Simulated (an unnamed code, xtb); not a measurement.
One start, two levels: [boric acid]+ (intended: bonds 3 B–O, 3 H–O), torsions set: O1-B2-O3-H6 = 60 deg, O1-B2-O4-H7 = -60 deg.

```xyz
7

O      0.6832    -1.0097     0.2783
B     -0.0588    -0.0237    -0.2696
O     -1.3005     0.2239     0.2589
O      0.4781     0.6611    -1.3113
H      0.2455    -1.4505     1.0056
H     -1.3452     0.4755     1.1797
H      1.2977     1.1236    -1.1417
```
Charge +1, spin multiplicity 2.

With GFN2-xTB in xtb the first stationary point (minimum) lies 11.2 kcal/mol below the start; the intended bonds are there; point group C1.

Task: What does PBE0/def2-TZVP, unrestricted (unnamed code) give from the same start?

Result: The same connectivity: the first stationary point (minimum) lies 12.5 kcal/mol below the start; the intended bonds are there; point group C1.
Distances (Å): O1–B2 1.298, O1–H5 0.965, B2–O3 1.388, B2–O4 1.405, O3–H6 0.973, O4–H7 0.976; angles (°): B2–O1–H5 122.2, O1–B2–O3 133.1, O1–B2–O4 124.1, O3–B2–O4 102.1, B2–O3–H6 124.0, B2–O4–H7 122.4. GFN2-xTB: This xTB method has no spin polarisation; the multiplicity only sets the occupations.
PBE0: Another start of this set ends 2.52 kcal/mol lower at this level (same bonds; that end against this one: another conformation, H–O–B–O torsions 7/61/87/90/123/178° against 3/75/81/107/114/172°; C1).
PBE0: <S²> = 0.76. Bonds are judged by distance (1.2 times the sum of covalent radii, 1.32 for bridging hydrogen, 1.5 where pieces are held stiffly; atoms across a flat four-ring of two O, N, S or halogen bridges, and doubly bridged s-block atoms, are not joined).
